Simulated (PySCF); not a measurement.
Electron correlation in Sg⁹⁰⁺ (seaborgium, charge +90)

[Ne] 3s2 3p4, high-spin 3P determinant. Computed with PySCF 2.14 in an uncontracted even-tempered set (16 s from 36 bohr⁻², ratio 2.5; 10 p from 46 bohr⁻², ratio 2.5; 4 d from 180 bohr⁻², ratio 2.7; 4 f from 270 bohr⁻², ratio 2.7), with the non-relativistic Hamiltonian (point nucleus). Frozen: 1s2; 14 electrons correlated; the 17 highest virtual orbitals of each spin left out.

```csv
level,correlation energy (mhartree)
CCSD,-590.04
(T),-0.49
CCSD(T),-590.53
```

Diagnostics: T1 = 0.00025, D1 = 0.0012, largest double amplitude 0.014.

A non-relativistic calculation at this Z misses sizeable relativistic shifts. Spin-orbit coupling is strong in this species (close to jj coupling), so the high-spin LS determinant is a model state, not a physical level.

Cost of the coupled-cluster step: of the order of 40 core-seconds, for 14 correlated electrons.

Iterations:

```
CC2 = 0
CCSD nocc = (np.int64(8), np.int64(6)), nmo = (76, 76)
frozen orbitals [[0, 77, 78, 79, 80, 81, 82, 83, 84, 85, 86, 87, 88, 89, 90, 91, 92, 93], [0, 77, 78, 79, 80, 81, 82, 83, 84, 85, 86, 87, 88, 89, 90, 91, 92, 93]]
max_cycle = 100
direct = 0
conv_tol = 1e-08
conv_tol_normt = 1e-06
diis_space = 8
diis_start_cycle = 0
Init t2, MP2 energy = -0.574314338718991
Init E_corr(UCCSD) = -0.574314338719072
cycle = 1  E_corr(UCCSD) = -0.587668401676294  dE = -0.013354063  norm(t1,t2) = 0.00513426
cycle = 2  E_corr(UCCSD) = -0.589666309296172  dE = -0.00199790762  norm(t1,t2) = 0.000861507
cycle = 3  E_corr(UCCSD) = -0.590043870456962  dE = -0.000377561161  norm(t1,t2) = 0.000153049
cycle = 4  E_corr(UCCSD) = -0.590040730131658  dE = 3.1403253e-06  norm(t1,t2) = 3.88255e-06
cycle = 5  E_corr(UCCSD) = -0.590040779736749  dE = -4.96050916e-08  norm(t1,t2) = 1.94443e-07
cycle = 6  E_corr(UCCSD) = -0.590040780460199  dE = -7.23449634e-10  norm(t1,t2) = 5.91111e-09
UCCSD converged
E(UCCSD) = -24643.41104368963  E_corr = -0.5900407804601989
UCCSD(T) correction = -0.000487401022130961
```

At this charge a non-relativistic calculation is a model, useful for the Z dependence of the correlation energy.

Spin-orbit coupling is strong in this species, so the high-spin LS determinant is a model state.
